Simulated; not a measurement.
A set of 12 reactions (substitution), with CCSD(T)/CBS values in kJ/mol:

| reaction | ΔE |
| --- | --- |
| `C#C[SiH]([SiH3])Cl` + `COC(=O)O` → `C#COC(=O)OC` + `[SiH3][SiH2]Cl` | 166.5 |
| `[CH3][Al]([SH])[SH]` + `NC([SiH3])S` → `CNC([SiH3])S` + `[SH][AlH][SH]` | 75.3 |
| `CC1=NC1` + `C=C(N)O` → `C=C(N)OC` + `C1=NC1` | 75.4 |
| `CNCN` + H₂S → `CNCS` + NH₃ | -9.3 |
| `COC#N` + `[SH][K]` → `C[S][K]` + `N#CO` | 2.2 |
| `CC#CNC` + `C[SiH](N)N` → `CN[SiH](C)N` + `C#CNC` | 54.8 |
| `[OH][GeH2][CH2][SiH3]` + `[OH][AlH2]` → `[AlH2][O]C[SiH3]` + `[OH][GeH3]` | 122.5 |
| `[CH3][GaH][NH2]` + `[SH][Mg][Cl]` → `C[S][Mg][Cl]` + `[NH2][GaH2]` | 69.4 |
| `BCO` + `C[SiH2]N` → `C[SiH2]NCO` + BH₃ | 45.8 |
| `C[SiH2]B(C)C` + `[OH][GeH]([OH])[OH]` → `C[O][GeH]([OH])[OH]` + `CB(C)[SiH3]` | 95.3 |
| `[AlH2][CH2][GaH2]` + CH₃OH → `CO[CH2][GaH2]` + `[AlH3]` | 128.9 |
| `[F][Al]([F])[O]CC(F)(F)F` + CH₃NH₂ → `CNC(F)(F)F` + `C[O][Al]([F])[F]` | 14.9 |

Gas-phase electronic energies from the program, PBE0-D4/def2-TZVP geometries. CCSD(T)/CBS is the MP2 limit (def2-TZVPP, def2-QZVPP) plus CCSD(T) − MP2 in def2-TZVPP, frozen cores. This one scheme is used for every species. DFT in def2-TZVPP. B3LYP here is the variant with VWN-RPA as its local correlation; programs differ in this. For Ga, Ge, K, Mg outer-core shells are correlated without core-valence functions, which leaves a few kJ/mol of doubt a bond. Scalar relativity is left out up to krypton. One conformer a species, not always the lowest. Close contacts that the SMILES don't draw, and that count in the energies: O···B 1.68 Å in `BCO`; F···Al 2.03 Å in `[F][Al]([F])[O]CC(F)(F)F`.

Give the mean, mean absolute and largest difference (level minus CCSD(T)/CBS, kJ/mol) for: PBE-D4, PBE0-D4, B3LYP-D4, ωB97X-V, ωB97M-V, B2PLYP, r2SCAN, PBE0, HF/def2-TZVPP, SCS-MP2/def2-TZVPP, CCSD(T)/def2-TZVPP, HF/def2-QZVPP, SCS-MP2/def2-QZVPP, MP2/CBS(def2). (An estimate is asked.)

The calculation gave: 
```tsv
level	mean	mean absolute	largest
PBE-D4	-3.4	6.9	-18.9
PBE0-D4	-2.2	5.1	-13.4
B3LYP-D4	-5.9	7.1	-18.2
ωB97X-V	-4.9	6.5	-13.8
ωB97M-V	-1.9	3.6	-9.3
B2PLYP	-3.1	4.9	-12.2
r2SCAN	0.0	4.7	-10.3
PBE0	-1.9	6.1	-15.2
HF/def2-TZVPP	-8.9	13.4	-36.4
SCS-MP2/def2-TZVPP	-2.4	3.2	-8.4
CCSD(T)/def2-TZVPP	-1.6	2.8	-5.4
HF/def2-QZVPP	-9.0	13.4	-36.9
SCS-MP2/def2-QZVPP	-1.5	2.1	-5.9
MP2/CBS(def2)	3.2	5.4	10.1
```

The largest T1 diagnostic in the set is 0.014, for `C#COC(=O)OC` (customary mark 0.02).

CCSD(T)/CBS is a level of theory with its own doubt, and the functionals carry their triple-zeta basis error, so these figures describe this set and don't rank the functionals.

Wall-clock times of runs on species here (3 to 16 atoms): PBE-D4/def2-TZVPP single point (48 runs), 0.2 to 14 s each on 2 to 4 threads, plus one NVIDIA H100 GPU for one of the runs; wB97X-V/def2-TZVPP single point (48 runs), 0.45 to 16 s each on 2 to 4 threads, plus one NVIDIA H100 GPU for one of the runs; MP2/def2-QZVPP single point (36 runs), 2.6 to 42 s each on 2 to 4 threads, plus one NVIDIA H100 GPU for one of the runs; PBE0-D4/def2-TZVP vibrational analysis (38 runs), 2.9 s to 3.6 min each on 2 to 4 threads. They ran on various AMD EPYC, Arm Neoverse and Intel Xeon processors (where recorded). Some hosts and some GPUs were shared with other jobs. The program was a development build.
